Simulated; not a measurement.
Reaction: BH3S (SMILES BS) → BH2S (SMILES [BH]S, doublet) + H (doublet) (the B-H bond breaks)
Each species at its own B3LYP-D3(BJ)/def2-TZVP minimum.

Total energies in hartree. UHF or UKS for unpaired electrons; spin-orbit terms are left out. Correlated methods leave the cores frozen. No relativity. Where a partner has so few electrons that a lower coupled-cluster level is exact, that level stands in.

```csv
species,HF/cc-pV(T+d)Z,CCSD(T)/cc-pV(T+d)Z,HF/cc-pV(Q+d)Z,CCSD(T)/cc-pV(Q+d)Z,CCSDT(Q)/cc-pV(T+d)Z
1: BH3S (SMILES BS),-424.00292,-424.33572,-424.00818,-424.36088,-424.33740
"2: BH2S (SMILES [BH]S, doublet)",-423.36224,-423.66146,-423.36730,-423.68550,-423.66331
3: H (doublet),-0.49981,-0.49981,-0.49995,-0.49995,-0.49981
```

Problem. Work out the bond dissociation energy (enthalpy at 298 K, B3LYP-D3(BJ) rigid-rotor harmonic-oscillator terms) in kJ/mol: take Hartree-Fock from cc-pV(Q+d)Z, extrapolate the CCSD(T) correlation energy as X^-3 (X = 3, 4), and add CCSDT(Q) - CCSD(T) in cc-pV(T+d)Z. The further terms named in the bracket sum to -0.00914 hartree. 1 hartree = 2625.5 kJ/mol.

Solution. 
Species 1: correlation (64·(-0.35270) - 27·(-0.33280))/37 = -0.36722; step -0.00168; E1 = -424.00818 + (-0.36722) + (-0.00168) = -424.37708
Species 2: correlation (64·(-0.31820) - 27·(-0.29922))/37 = -0.33205; step -0.00185; E2 = -423.36730 + (-0.33205) + (-0.00185) = -423.70120
Species 3: correlation (64·(0.00000) - 27·(0.00000))/37 = 0.00000; step +0.00000; E3 = -0.49995 + (0.00000) + (+0.00000) = -0.49995
-1·E1 +1·E2 +1·E3 -0.00914 = 0.16679 hartree = 437.9 kJ/mol.
